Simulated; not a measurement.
Reactions of `O[Si](O)(O)N[Si](O)(O)O`.

Computed with an electronic-structure code on PBE0-D4/def2-TZVP structures; ΔE is electronic, products minus reactants. CCSD(T)/CBS adds triple-zeta CCSD(T) − MP2 to the extrapolated MP2 energy (def2 sets, frozen cores). This one scheme is used for every species. Functionals use def2-TZVPP. For Se outer-core shells are correlated without core-valence functions, which leaves a few kJ/mol of doubt a bond. Scalar relativity is left out up to krypton. One conformer a species, not always the lowest.

```tsv
reaction	B2PLYP (kJ/mol)	r2SCAN-D4 (kJ/mol)	ωB97X-V (kJ/mol)	CCSD(T)/CBS(def2) (kJ/mol)
`O[Si](O)(O)N[Si](O)(O)O` + H₂S → `O[Si](O)(O)S` + `N[Si](O)(O)O`	26	25	27	29
`O[Si](O)(O)N[Si](O)(O)O` + `O[SiH2]C[SiH2]O` → `O[SiH2]C[Si](O)(O)O` + `O[SiH2]N[Si](O)(O)O`	5	5	4	4
`O[Si](O)(O)N[Si](O)(O)O` + H₂Se → `O[Si](O)(O)[SeH]` + `N[Si](O)(O)O`	28	28	29	28
`O[Si](O)(O)N[Si](O)(O)O` + `O[SiH2]O[SiH2]F` → `O[Si](O)(O)O[SiH2]F` + `O[SiH2]N[Si](O)(O)O`	4	3	3	3
`O[Si](O)(O)N[Si](O)(O)O` + H–F → `O[Si](O)(O)F` + `N[Si](O)(O)O`	-76	-70	-69	-65
`O[Si](O)(O)N[Si](O)(O)O` + HCl → `O[Si](O)(O)Cl` + `N[Si](O)(O)O`	-19	-18	-17	-14
`O[Si](O)(O)N[Si](O)(O)O` + `C=CS` → `C=CS[Si](O)(O)O` + `N[Si](O)(O)O`	33	28	30	30
`O[Si](O)(O)N[Si](O)(O)O` + `CCO` → `CCO[Si](O)(O)O` + `N[Si](O)(O)O`	-32	-29	-30	-30
`O[Si](O)(O)N[Si](O)(O)O` + `O[SiH2]F` → `O[Si](O)(O)O[SiH2]F` + `N[Si](O)(O)O`	-47	-42	-42	-44
`O[Si](O)(O)N[Si](O)(O)O` + `O[SiH2][O][AlH2]` → `O[Si](O)(O)[O][AlH2]` + `O[SiH2]N[Si](O)(O)O`	4	4	3	2
```

Largest T1 diagnostic: 0.012, for `C=CS[Si](O)(O)O`.

Wall-clock times of runs on species here (2 to 16 atoms): PBE0-D4/def2-TZVPP single point (22 runs), 0.15 to 20 s each on 2 to 4 threads, plus one NVIDIA H100 GPU for 7 of the runs; PBE0-D4/def2-TZVP vibrational analysis (16 runs), 1.2 s to 6 min each on 2 to 4 threads, plus one NVIDIA H100 GPU for one of the runs. They ran on various AMD EPYC, Arm Neoverse and Intel Xeon processors (where recorded). Some hosts and some GPUs were shared, and the program was a development build.
